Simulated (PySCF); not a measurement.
# A ladder of Hamiltonians for At⁸¹⁺ (astatine, charge +81)

Occupied: 1s1/2, 2s1/2. Hartree-Fock calculated with PySCF 2.14 in an uncontracted even-tempered set (15 s from 25 bohr⁻², ratio 2.7; 13 p from 30 bohr⁻², ratio 2.7), Gaussian nucleus throughout. NR is non-relativistic, sf-X2C the spin-free one-electron X2C Hamiltonian, X2C adds the bare one-electron spin-orbit term, X2C-SNSO screens it by Boettger's factors, DC is four-component Dirac-Coulomb, and the Gaunt and Breit terms are added at first order (total energies over the DC spinors, levels after relaxing the spinors in that mean field). QED terms are absent. Levels marked empty are virtual spinors of this ion.

```csv
Hamiltonian,E (hartree)
NR,-8897.5178
sf-X2C,-10006.1987
X2C,-10006.1987
X2C-SNSO,-10006.1987
DC,-10012.4139
DC+Gaunt,-10000.7898
DC+Breit,-10001.0550
```

```json
{"level (eV)": "1s1/2", "NR": "-95945.2", "sf-X2C": "-107127.4", "X2C": "-107127.4", "X2C-SNSO": "-107127.4", "DC": "-107275.1", "DC+Gaunt": "-106997.1", "DC+Breit": "-107000.5"}
{"level (eV)": "2s1/2", "NR": "-23317.0", "sf-X2C": "-26774.0", "X2C": "-26774.0", "X2C-SNSO": "-26774.0", "DC": "-26793.5", "DC+Gaunt": "-26758.7", "DC+Breit": "-26762.2"}
{"level (eV)": "2p1/2 (empty)", "NR": "-22832.1", "sf-X2C": "-24064.8", "X2C": "-26178.2", "X2C-SNSO": "-26115.4", "DC": "-26139.9", "DC+Gaunt": "-26076.9", "DC+Breit": "-26084.7"}
{"level (eV)": "2p3/2 (empty)", "NR": "-22832.1", "sf-X2C": "-24064.8", "X2C": "-23291.4", "X2C-SNSO": "-23308.1", "DC": "-23312.1", "DC+Gaunt": "-23280.4", "DC+Breit": "-23288.3"}
{"level (eV)": "3s1/2 (empty)", "NR": "-10085.2", "sf-X2C": "-11263.6", "X2C": "-11263.6", "X2C-SNSO": "-11263.6", "DC": "-11269.0", "DC+Gaunt": "-11259.3", "DC+Breit": "-11260.8"}
```

How large are the two-electron picture-change error of X2C and the Breit correction in the total energy?

X2C-1e lies 6.2152 hartree above Dirac-Coulomb; Gaunt adds 11.6241 and the full Breit term 11.3590 hartree.

| interval (eV) | X2C | X2C-SNSO | DC | DC+Gaunt | DC+Breit |
| --- | --- | --- | --- | --- | --- |
| 2p3/2 − 2p1/2 | 2887 | 2807 | 2828 | 2797 | 2796 |

Weight of the small component: 1s1/2 0.107, 2s1/2 0.0265, 2p1/2 0.0262, 2p3/2 0.0233, 3s1/2 0.0112.

Koopmans' value for the highest occupied level at DC+Breit: 26762.2 eV, against an ionisation energy of 26730 ± 160 eV (theoretical estimate listed by NIST; NIST Atomic Spectra Database, ionization energies); the former lacks relaxation, correlation, QED and recoil.

The whole ladder took 37 s of wall time on 1 thread of Neoverse-V2 (shared host), launched as `OMP_NUM_THREADS=1 python relrun2.py TASK.json OUT` (a driver that calls PySCF for each Hamiltonian).
